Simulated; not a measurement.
Reactions of Cl3FGe, SMILES `[F][Ge]([Cl])([Cl])[Cl]`.

Program: an electronic-structure code. Geometries: PBE0-D4/def2-TZVP. ΔE: electronic, gas phase. CBS: MP2 limit from def2 TZ/QZ plus the TZ coupled-cluster correction, frozen cores. This one scheme is used for every species, atoms too. Open shells (•) are unrestricted, without spin–orbit coupling. Spin–orbit coupling would lower the free atoms: a little for Cl, F; clearly for Ge. Bonds to Br, Ga, Ge are less sure, by a few kJ/mol each and by 10 to 20 or more in all where they break to atoms, as the def2 sets lack core-valence functions. Scalar relativity is left out up to krypton. Each species was taken in one conformer, which may not be the lowest.

**Question.** Order these by ΔE at CCSD(T)/CBS, lowest first. (Estimate.)
A. `[F][Ge]([Cl])([Cl])[Cl]` → 3 Cl• + F• + Ge•
B. `[F][Ge]([Cl])([Cl])[Cl]` + `[SiH3][CH2][AlH][Br]` → `[SiH3][Ge]([Cl])([Cl])[Cl]` + `F[CH2][AlH][Br]`
C. `[F][Ge]([Cl])([Cl])[Cl]` + `[CH3][Ge]([F])([F])[SiH3]` → `[CH3][Ge]([Cl])([Cl])[Cl]` + `[F][Ge]([F])([F])[SiH3]`
D. `[F][Ge]([Cl])([Cl])[Cl]` + NH₃ → `[NH2][Ge]([Cl])([Cl])[Cl]` + H–F
E. `[F][Ge]([Cl])([Cl])[Cl]` + `O=C=[N][GaH][Cl]` → `O=C=[N][Ge]([F])([Cl])[Cl]` + `[Cl][GaH][Cl]`
F. `[F][Ge]([Cl])([Cl])[Cl]` + `N=C=O` → `O=C=[N][Ge]([F])([Cl])[Cl]` + HCl
G. `[F][Ge]([Cl])([Cl])[Cl]` + H–F → `[F][Ge]([F])([Cl])[Cl]` + HCl

**Answer.** C (-30.7 kJ/mol), E (-12.5 kJ/mol), G (+11.7 kJ/mol), F (+20.1 kJ/mol), D (+29.6 kJ/mol), B (+160.1 kJ/mol), A (+1536.5 kJ/mol).

Largest T1 diagnostic: 0.018, for `N=C=O`.

Wall-clock times of runs on species here (2 to 11 atoms): PBE0-D4/def2-TZVP relaxation (16 runs), 0.65 to 51 s each on 2 to 4 threads, plus one NVIDIA H100 GPU for 2 of the runs; PBE0-D4/def2-TZVP vibrational analysis (13 runs), 1.2 s to 3 min each on 2 to 4 threads. They ran on various AMD EPYC, Arm Neoverse and Intel Xeon processors (where recorded). Some hosts and some GPUs were shared with other jobs. The program was a development build.
